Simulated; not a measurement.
Consider the ligand exchange at the Si–O bond: `[NH2][Zn][O][SiH3]` + `OC1=CC1` → `[SiH3]OC1=CC1` + `[NH2][Zn][OH]`.

Gas-phase electronic energies from the program, PBE0-D4/def2-TZVP geometries. CCSD(T)/CBS adds triple-zeta CCSD(T) − MP2 to the extrapolated MP2 energy (def2 sets, frozen cores). DFT in def2-TZVPP. Scalar relativity is left out up to krypton. One conformer a species, not always the lowest.

(1) Is it downhill or uphill in electronic energy at CCSD(T)/CBS, and by how much? (Estimate.)

(2) What do these levels give: PBE0-D4, PBE, PBE0, MP2/def2-QZVPP, HF/CBS(def2), MP2/CBS(def2)? (An estimate is asked.)

Largest T1 diagnostic among the species: 0.017.

Results:

(1) The program gave: Uphill: ΔE = +26.0 kJ/mol.

(2) The calculation gave: PBE0-D4 27.4, PBE 24.3, PBE0 29.3, MP2/def2-QZVPP 24.4, HF/CBS(def2) 39.2, MP2/CBS(def2) 23.8 kJ/mol.

In def2-TZVPP, CCSD(T) changes the Hartree–Fock value by −11.7 kJ/mol (the triples alone add −1.9 kJ/mol) and MP2 by −14.0 kJ/mol. The D4 term adds −3.2 kJ/mol with B3LYP and −1.9 kJ/mol with PBE0; it sums over pairs of atoms, weighted by their polarisabilities, and B3LYP, whose exchange is more repulsive, gets the larger term. From PBE to PBE0 (25 % exact exchange), in def2-TZVPP and without D4, ΔE moves by +5.0 kJ/mol.

B3LYP here is the variant with VWN-RPA as its local correlation; programs differ in this.

Wall-clock times of runs on species here (6 to 11 atoms): PBE0-D4/def2-TZVPP single point (4 runs), 1.8 to 7 s each; CCSD(T)/def2-TZVPP single point (2 runs), 33 s to 2 min each. They ran on 2 to 4 threads of Arm Neoverse V1 or Arm Neoverse V2 (where recorded). Some hosts were shared with other jobs. The program was a development build.
